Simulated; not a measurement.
Coupled-cluster diagnostics for BeMe(vinyl) (C₃H₆Be).

Geometry of the singlet (PBE0-D4/def2-TZVP):

```xyz
10

Be    0.139    0.479   -0.138
C     1.337    1.584    0.267
H     2.342    1.162    0.153
H     1.250    1.926    1.304
H     1.296    2.477   -0.366
C    -1.051   -0.632   -0.535
C    -1.140   -1.840    0.032
H    -1.817   -0.418   -1.284
H    -0.440   -2.179    0.793
H    -1.915   -2.560   -0.226
```

Correlated methods freeze 3 core orbitals.

Task: Estimate the CCSD(T) correlation energy, the shares of MP2 and (T), T1 and the reference's ⟨S²⟩ for: charge 0, singlet, own geometry in def2-TZVPP; and the rough time on 4 threads of Intel Xeon on a shared host.

Result: 
| state | basis | correlation (eV) | MP2 share (%) | (T) share (%) | T1 | ⟨S²⟩ (pure) | wall time |
| --- | --- | --- | --- | --- | --- | --- | --- |
| charge 0, singlet, own geometry | def2-TZVPP | -17.413 | 89.5 | 3.8 | 0.010 | 0.00 (0.00) | 75 s |
Customary marks for T1 are 0.02 (closed shells), 0.045 (open shells) and about 0.05 (3d metals). T1 stays under 0.02 throughout.
